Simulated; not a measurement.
System: sum formula GeH4Te4 (charge 0, singlet). 
Coordinates optimised at B3LYP-D3(BJ)/def2-TZVP:
```
Ge
Te 1 2.5873
H 2 1.6643 1 92.28
Te 1 2.5876 2 108.05 3 76.37
H 4 1.6656 1 92.00 2 -177.07
Te 1 2.5885 2 113.17 3 -41.83
H 6 1.6645 1 91.80 2 -66.57
Te 1 2.5907 2 106.24 3 -168.75
H 8 1.6651 1 91.91 2 71.35
```
Charge 0, spin multiplicity 1.

Computed values are from the program. Valence correlation only, unless marked. Open shells are spin-unrestricted. No spin-orbit coupling. Frozen are the shells of the preceding noble gas and the d and f shells that filled before the atom's block. Past Kr the def2 sets carry scalar-relativistic core potentials. Basis-set limits of correlation are two-point, X^-3; Hartree-Fock from the larger set. The bracket is a focal-point correction in the basis named.

Task: What is the total energy at CCSD(T)/CBS(def2-TZVPPD,def2-QZVPPD)?

Result: -3146.7199 Eh.

Task: What is the T1 diagnostic at CCSD/def2-QZVPPD?

Result: 0.014.

Task: What is the vertical triplet-singlet gap at CCSD(T)/CBS(def2-TZVPPD,def2-QZVPPD)?

Result: 3.00 eV.

Task: What is the atomisation energy De at CCSD(T)/CBS(def2-TZVPPD,def2-QZVPPD)?

Result: 2004.8 kJ/mol.

Task: What is the vertical ionisation energy (to the doublet) at RI-MP2/CBS(def2-TZVPPD,def2-QZVPPD)+[CCSD(T)-MP2]/def2-TZVPPD?

Result: 8.33 eV.
